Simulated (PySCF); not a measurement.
**Substituent effects on chemical shifts**

Parent skeleton `[CH2:1]=[C:2]([CH3:3])[CH:4]1[CH2:5][SiH2:6]1`; one hydrogen on atom 4 is replaced by X. Hydrogens on one atom are averaged.

Non-relativistic, one computed conformer, no solvent model, rapidly exchanging positions averaged. GFN2-xTB structure; NMR shieldings at PBE0/pcSseg-1/GIAO; PySCF.

δ = σ(ref) − σ, references computed at the same level: TMS for 13C, 29Si, 1H.

Known members:
| X | C1 | C2 | C3 | C4 | C5 | Si6 | H(C1) | H(C3) | H(C5) |
| --- | --- | --- | --- | --- | --- | --- | --- | --- | --- |
| CH2F | 111.4 | 153.3 | 25.4 | 31.1 | 7.5 | -131.3 | 4.81 | 1.62 | 0.98 |
| OCHO | 126.8 | 151.8 | 21.8 | 73.1 | 9.4 | -129.4 | 5.48 | 2.17 | 0.76 |
| CH2OCH3 | 116.6 | 152.7 | 28.5 | 36.5 | 8.9 | -128.5 | 5.12 | 2.14 | 1.00 |
| COCH3 | 129.9 | 154.0 | 24.2 | 49.1 | 13.9 | -98.2 | 5.52 | 2.00 | 1.61 |
| OC2H5 | 114.0 | 152.1 | 24.9 | 76.6 | 13.4 | -135.0 | 5.39 | 1.53 | 1.21 |

Four more derivatives gave (δ, ppm):
```
compound     C1     C2    C3    C4    C5     Si6  H(C1)  H(C3)  H(C5)
       1  129.4  147.8  21.4  62.6  15.6  -118.7   5.54   1.79   1.52
       2  114.7  154.6  26.2  50.9   9.2  -121.1   4.99   2.13   1.25
       3  105.4  157.3  28.9  18.0  16.9  -105.3   4.46   2.31   1.39
       4  108.3  156.7  25.1  71.7  12.0  -113.8   4.62   2.31   1.49
```

Task: Their substituents are N(SiH3)2, N=CH2, OCHF2, propynyl. Which is which?

Result: 1: X = N=CH2 (C=N[C@]1(C(=C)C)C[SiH2]1); 2: X = N(SiH3)2 (C=C(C)[C@]1(N([SiH3])[SiH3])C[SiH2]1); 3: X = propynyl (C=C(C)[C@]1(C#CC)C[SiH2]1); 4: X = OCHF2 (C=C(C)[C@]1(OC(F)F)C[SiH2]1).

Run times: 9 timed runs behind this (PBE0/pcSseg-1 NMR shielding; inputs of 19 to 24 atoms) took 68 s to 2.1 min of wall time each (median 93 s), on one thread of Arm Neoverse N1. The hosts were shared with other jobs, which can slow a run.
